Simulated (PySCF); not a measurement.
## Computed structure and properties of [Er(HCN)2]3+

System: [Er(HCN)2]3+ (singlet in the valence; each metal's 4f electrons, 11 of them, lie in its core potential, out of spins and levels); start: displaced along the imaginary mode (C2v). Method: PySCF 2.14.0, RKS r2SCAN, Er lcecp-1-SVP with ECP57, N def2-SVP, C def2-SVP, H def2-SVP; non-relativistic Hamiltonian with scalar-relativistic core potentials where named; density fitting; no spin-orbit coupling.

Input of the relaxation:

```python
mol = gto.M(atom='''
Er     0.02262    -0.04808    -0.00000
N     -0.05604     0.11911     2.28273
C     -0.08208     0.17445     3.44771
H     -0.10643     0.22621     4.55535
N     -0.05604     0.11911    -2.28273
C     -0.08208     0.17445    -3.44771
H     -0.10643     0.22621    -4.55535''',
    basis={'Er': 'lcecp-1-SVP', 'N': 'def2-SVP', 'C': 'def2-SVP', 'H': 'def2-SVP'},
    ecp={'Er': 'lcecp-1-SVP'},
    charge=3, spin=0)
mf = dft.RKS(mol, xc='R2SCAN')
mf.grids.atom_grid = (50, 194)  # f atoms: unpruned, at least (60, 302)
mf = mf.density_fit()  # fitting sets: Er AutoAux, N def2-universal-JKFIT, C def2-universal-JKFIT, H def2-universal-JKFIT
mf.conv_tol = 1e-08; mf.max_cycle = 55
mf.kernel(dm0)  # dm0: converged density of the start geometry
# quasi-Newton relaxation in Cartesian coordinates to a largest gradient under 0.00045 Eh/bohr, steps kept in the point group
```

Run from Python with OMP_NUM_THREADS=2; the lines above give its settings. Where DIIS fails, smearing, a level shift and second-order steps follow.
It took 2.9 min on 2 threads of Intel(R) Xeon(R) Platinum 8259CL CPU @ 2.50GHz (Skylake/Cascade Lake), on a shared host, from the converged density of the start.

Course of the relaxation:

```
step  energy above end (eV)  largest force component within the symmetry (eV/Å)
   0                 0.2389                                               0.173
   1                 0.2364                                               0.243
   2                 0.2310                                               0.134
   3                 0.2085                                               0.747
   4                 0.2032                                               2.331
   5                 0.1587                                               1.337
   6                 0.1149                                               0.266
   7                 0.1010                                               0.208
  15                 0.0056                                               0.248
  16                 0.0013                                               0.062
  17                 0.0005                                               0.049
  18                 0.0003                                               0.113
  19                 0.0001                                               0.043
  20                 0.0000                                               0.011
```
(The steps between are left out.)

Relaxed geometry (C2v):

```xyz
7

Er    0.6315   -1.3423    0.0000
N     0.0852   -0.1811    1.8354
C    -0.1878    0.3992    2.8073
H    -0.4464    0.9488    3.7350
N     0.0852   -0.1811   -1.8354
C    -0.1878    0.3992   -2.8073
H    -0.4464    0.9488   -3.7350
```

| contact | Å |
| --- | --- |
| Er1–N2 (HCN) | 2.240 |
| Er1–N5 (HCN) | 2.240 |

On the finer grid (75, 302):

```json
{
  "HOMO": "-24.28 eV",
  "LUMO": "-18.15 eV",
  "Dipole about the centre of mass": "4.97 D",
  "Set of Mulliken populations of Er1 outside the core potential": "s 2.14, p 6.10, d 0.56, f 0.03",
  "D3(BJ) dispersion energy (not in the energies)": "-0.035 eV"
}
```

```tsv
atom	Mulliken (e)	Löwdin (e)	spin (e)
Er1	2.18	1.86	0.00
N2	-0.22	-0.07	0.00
C3	0.32	0.48	0.00
H4	0.30	0.17	0.00
N5	-0.22	-0.07	0.00
C6	0.32	0.48	0.00
H7	0.30	0.17	0.00
```

The 4f levels lie in the core potential and are missing. Their spin isn't counted.

No frequency check is given for this geometry.

Taking off one HCN (charge 0, singlet; the rest: singlet) in vacuum, both parts rigid, costs 4.72 eV; the small basis without counterpoise inflates it. Parting with an electron moved from the ligand to the metal can be far cheaper, even downhill.

Rigid scan of HCN along the line from its metal:

```csv
distance to N2 (Å),energy (eV)
1.94,0.827
2.04,0.316
2.14,0.068
2.24,0.000
2.34,0.052
2.44,0.181
2.64,0.565
```

One start shape was tried, so this needn't be the lowest isomer.

An lcecp potential fixes the number of 4f electrons, so in runs with it no electron can move into or out of that shell.
